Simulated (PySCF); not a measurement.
NMR data simulated for an unnamed compound:

1H NMR (600 MHz, computed): δ 5.29 (d, 2H), 5.16 (s, 3H), 4.22 (d, 6H), -1.17 (m, 1H).

13C{1H} NMR (computed): δ -11.3 (CH).

Fast rotation and ring inversion assumed for equivalent nuclei, gas phase, one computed conformer, non-relativistic Hamiltonian. Shielding tensors at PBE0/pcSseg-1 (GIAO); GFN2-xTB structure; PySCF 2.14.0 with density-fitted response routines.

δ = σ(ref) − σ, references computed at the same level: TMS for 1H (31.72 ppm) and 13C (186.93 ppm).

Task: Which of these does the molecule contain: an aldehyde, a (CH3)2CH unit, a CH3CH2 unit, a Si–H bond?

Result: 
- An aldehyde: no.
- A (CH3)2CH unit: no.
- A CH3CH2 unit: no.
- A Si–H bond: yes (δH 5.16 (s)).

The data belong to `[SiH3]O[SiH2]C([SiH3])[SiH3]`, CH₁₂OSi₄; they needn't prove each group on their own.

Carbon signals by region: 1 below 50 ppm.

Shifts are as computed. Against solution values, carbons near 30 ppm lie about +3 ppm off and those near 130 ppm about +5 ppm. Of 1211 compounds with measured shifts, 218 miss one by over three times the rms of a fit or turn the order of signals round; such compounds aren't used in these exercises. No couplings were computed; multiplicities are counted from neighbouring protons, with m where these are inequivalent, close in shift, in a saturated or five-membered ring or joined by F or P, and br s for small geminal =CH2 splittings.

Time and hardware: a run of the PBE0/pcSseg-1 NMR shielding calculation behind this (18 atoms in its input) took 57 s of wall time on one thread of Intel Xeon Platinum 8259CL, with a peak memory of 0.78 GiB. The host was shared with other jobs.
